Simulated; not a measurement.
`C=CB(C)BCl` + `[F][GaH2]` → `C=C[B](C)[GaH][F]` + `BCl`  (formal exchange of groups at a B–B bond)

Isolated molecules relaxed with PBE0-D4/def2-TZVP; ΔE leaves out vibrations. CCSD(T)/CBS is the MP2 limit (def2-TZVPP, def2-QZVPP) plus CCSD(T) − MP2 in def2-TZVPP, frozen cores. This one scheme is used for every species. Functionals use def2-TZVPP. For Ga outer-core shells are correlated without core-valence functions, which leaves a few kJ/mol of doubt a bond. Scalar relativity is left out up to krypton. Each species was taken in one conformer, which may not be the lowest.

```csv
level,ΔE (kJ/mol)
r2SCAN-D4,-0.1
CCSD/def2-TZVPP,-2.6
```

(1) What does CCSD(T)/CBS give? (Estimate.)

Largest T1 diagnostic among the species: 0.014.

Answers

(1) The program gave: -6.3 kJ/mol. The listed levels differ from it by 6.2, 3.7 kJ/mol.

In def2-TZVPP, CCSD(T) changes the Hartree–Fock value by −6.7 kJ/mol (the triples alone add −0.8 kJ/mol) and MP2 changes it by −8.1 kJ/mol.

CCSD(T)/CBS has its own doubt, a few kJ/mol and more with outer-core shells, so smaller differences from it don't rank the levels.

Wall times of runs on species here: MP2/def2-QZVPP single point (2 runs), 10 to 46 s each. They ran on 2 to 4 threads of AMD EPYC 7R13 or Arm Neoverse V2, plus one NVIDIA H100 GPU for one of the runs. Shared hosts and GPUs; development build.
